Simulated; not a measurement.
Calculation: B3LYP-D3(BJ)/def2-SVP // PBE0-D3(BJ)/def2-SVP. All species are isolated molecules in the gas phase. One relaxed conformer stands for a flexible species; it need not be the lowest. B3LYP has the VWN-RPA correlation part, as in Gaussian.

Reference species: adamantane-like cage (HGe)3(but-3-enylGe)O6 (neutral, multiplicity 1).

- HOMO = -7.32 eV
- HOMO–LUMO gap = 6.94 eV
- LUMO = -0.38 eV

After one change: the HOMO falls by 0.98 eV; the HOMO–LUMO gap increases by 0.31 eV; the LUMO drops by 0.67 eV.

What was changed between the two runs? The new species is one of these.
A) adamantane-like cage (HGe)3(vinylGe)O6
B) adamantane-like cage (HGe)3(phenylGe)O6
C) adamantane-like cage (HGe)3(n-butylGe)O6
D) adamantane-like cage (HGe)3(benzylGe)O6

A, adamantane-like cage (HGe)3(vinylGe)O6
